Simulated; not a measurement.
Reactions of `N[SiH2][SiH2][SiH3]`.

Gas-phase electronic energies from the program, PBE0-D4/def2-TZVP geometries. CCSD(T)/CBS is the MP2 limit (def2-TZVPP, def2-QZVPP) plus CCSD(T) − MP2 in def2-TZVPP, frozen cores. This one scheme is used for every species. Functionals use def2-TZVPP. B3LYP here is the variant with VWN-RPA as its local correlation; programs differ in this. def2 core potentials past Kr. For Br, Cd, Ge, I outer-core shells are correlated without core-valence functions, which leaves a few kJ/mol of doubt a bond. Scalar relativity is left out up to krypton. Each species was taken in one conformer, which may not be the lowest.

```json
{"reaction": "`N[SiH2][SiH2][SiH3]` + `N=C([SiH3])S` → `N=C([SiH3])S[SiH3]` + `N[SiH2][SiH3]`", "ωB97M-V (kcal/mol)": "-10.4", "MP2/CBS(def2) (kcal/mol)": "-11.7", "B3LYP-D4 (kcal/mol)": "-9.6", "CCSD/CBS(def2) (kcal/mol)": "-9.6"}
{"reaction": "`N[SiH2][SiH2][SiH3]` + `N=CO` → `O/C=N/[SiH3]` + `N[SiH2][SiH3]`", "ωB97M-V (kcal/mol)": "-10.2", "MP2/CBS(def2) (kcal/mol)": "-11.2", "B3LYP-D4 (kcal/mol)": "-9.6", "CCSD/CBS(def2) (kcal/mol)": "-9.6"}
{"reaction": "`N[SiH2][SiH2][SiH3]` + `[SiH3][SiH2][GeH3]` → `[SiH3][SiH2][SiH2][GeH2][SiH2][SiH3]` + NH₃", "ωB97M-V (kcal/mol)": "1.4", "MP2/CBS(def2) (kcal/mol)": "-0.2", "B3LYP-D4 (kcal/mol)": "0.2", "CCSD/CBS(def2) (kcal/mol)": "1.3"}
{"reaction": "`N[SiH2][SiH2][SiH3]` + `O[SiH](F)[SiH3]` → `F[SiH]([SiH3])O[SiH3]` + `N[SiH2][SiH3]`", "ωB97M-V (kcal/mol)": "-23.0", "MP2/CBS(def2) (kcal/mol)": "-23.9", "B3LYP-D4 (kcal/mol)": "-23.0", "CCSD/CBS(def2) (kcal/mol)": "-23.5"}
{"reaction": "`N[SiH2][SiH2][SiH3]` + `NCF` → `FCN[SiH2][SiH3]` + `N[SiH3]`", "ωB97M-V (kcal/mol)": "-8.6", "MP2/CBS(def2) (kcal/mol)": "-9.1", "B3LYP-D4 (kcal/mol)": "-7.7", "CCSD/CBS(def2) (kcal/mol)": "-8.1"}
{"reaction": "`N[SiH2][SiH2][SiH3]` + `[NH2][Cd][OH]` → `[NH2][Cd][O][SiH3]` + `N[SiH2][SiH3]`", "ωB97M-V (kcal/mol)": "-25.1", "MP2/CBS(def2) (kcal/mol)": "-25.1", "B3LYP-D4 (kcal/mol)": "-23.8", "CCSD/CBS(def2) (kcal/mol)": "-24.9"}
{"reaction": "`N[SiH2][SiH2][SiH3]` + HBr → `[SiH3][SiH2]Br` + `N[SiH3]`", "ωB97M-V (kcal/mol)": "-21.8", "MP2/CBS(def2) (kcal/mol)": "-23.7", "B3LYP-D4 (kcal/mol)": "-20.3", "CCSD/CBS(def2) (kcal/mol)": "-22.0"}
{"reaction": "`N[SiH2][SiH2][SiH3]` + HI → `[SiH3][SiH2]I` + `N[SiH3]`", "ωB97M-V (kcal/mol)": "-20.4", "MP2/CBS(def2) (kcal/mol)": "-24.1", "B3LYP-D4 (kcal/mol)": "-19.0", "CCSD/CBS(def2) (kcal/mol)": "-21.2"}
{"reaction": "`N[SiH2][SiH2][SiH3]` + `C=O` → `O=C[SiH2][SiH2][SiH3]` + NH₃", "ωB97M-V (kcal/mol)": "12.1", "MP2/CBS(def2) (kcal/mol)": "13.2", "B3LYP-D4 (kcal/mol)": "11.8", "CCSD/CBS(def2) (kcal/mol)": "13.0"}
{"reaction": "`N[SiH2][SiH2][SiH3]` + `N[SiH](N)O` → `N[SiH2]N[SiH](N)O` + disilane", "ωB97M-V (kcal/mol)": "-20.6", "MP2/CBS(def2) (kcal/mol)": "-20.8", "B3LYP-D4 (kcal/mol)": "-19.7", "CCSD/CBS(def2) (kcal/mol)": "-19.4"}
```

Question: Give the CCSD(T)/CBS values in the same order. (Estimate.)

Answer: the program gave: -9.8, -9.1, -0.2, -22.6, -7.7, -23.9, -21.3, -20.8, 12.2, -19.5 kcal/mol.

Largest T1 diagnostic: 0.016, for `O=C[SiH2][SiH2][SiH3]`.

Wall times of runs on species here (2 to 20 atoms): PBE0-D4/def2-TZVPP single point (25 runs), 0.35 to 7.5 s each on 2 to 4 threads, plus one NVIDIA H100 GPU for 2 of the runs; B97M-V/def2-TZVPP single point (20 runs), 0.9 to 21 s each on 2 to 4 threads, plus one NVIDIA H100 GPU for one of the runs; CCSD(T)/def2-QZVPP single point (8 runs), 2.6 s to 9.2 min each on 2 to 4 threads, plus one NVIDIA H100 GPU for 2 of the runs; MP2/def2-QZVPP single point (17 runs), 5.5 to 56 s each on 2 to 4 threads, plus one NVIDIA H100 GPU for 2 of the runs; PBE0-D4/def2-TZVP relaxation (25 runs), 2 s to 7.6 min each on 2 to 4 threads, plus one NVIDIA H100 GPU for 2 of the runs; PBE0-D4/def2-TZVP vibrational analysis (18 runs), 3.5 s to 5 min each on 2 to 4 threads. They ran on various AMD EPYC, Arm Neoverse and Intel Xeon processors (where recorded). Some hosts and some GPUs were shared with other jobs. The program was a development build.
